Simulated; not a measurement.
Starting geometry of a relaxation: C3H6Cl (intended: SMILES C[C](C)Cl), flat 2D drawing taken as the geometry.

```xyz
10

C      1.3523     0.2033     0.0000
C      0.0001    -0.5773     0.0000
C     -1.3521     0.2033     0.0000
Cl     0.0001    -2.1387     0.0000
H      2.3048     0.7532     0.0000
H      1.8960    -0.7384     0.0000
H      0.8067     1.1483     0.0000
H     -2.2980     0.7494     0.0000
H     -1.9009    -0.7472     0.0000
H     -0.8090     1.1440     0.0000
```
Charge 0, spin multiplicity 2.

Problem. Describe the outcome of relaxing it with PBE-D3(BJ)/def2-TZVP, unrestricted.

Solution. After 31 energy evaluations the energy has fallen by 8.05 eV and it ends as a complex of C3H4Cl + H2 (closest contact H8···H10 2.8 Å). Against the intended bonding: No longer counted as bonds: C1–H7 (1.09 → 3.80 Å), C3–H10 (1.09 → 3.80 Å). Newly counted as bonds: H7–H10 (1.62 → 0.75 Å). The end point (C2v): not proven a minimum (small imaginary modes left: 13i cm⁻¹).

Final geometry:
```xyz
10

C      1.2316    -0.5172     0.0278
C      0.0008    -1.1492     0.0000
C     -1.2308    -0.5190    -0.0284
Cl     0.0021    -2.9105     0.0008
H      1.2698     0.5720     0.0283
H      2.1626    -1.0777     0.0492
H      0.0153     3.0566    -0.3749
H     -1.2706     0.5702    -0.0300
H     -2.1610    -1.0808    -0.0492
H     -0.0199     3.0555     0.3765
```

Another start of this set ends 1.36 eV lower at this level (the intended structure, SMILES C[C](C)Cl; Cs). At the end point <S²> = 0.77. The run left the plane of its flat start without a push: numerical noise or an electronic solution of lower symmetry broke it. Which piece holds the spin is not read from the run. Distances between the pieces and their soft modes are only loosely converged. Bonds are judged by distance (1.2 times the sum of covalent radii, 1.32 for bridging hydrogen, 1.5 where pieces are held stiffly; atoms across a flat four-ring of two O, N, S or halogen bridges, and doubly bridged s-block atoms, are not joined).
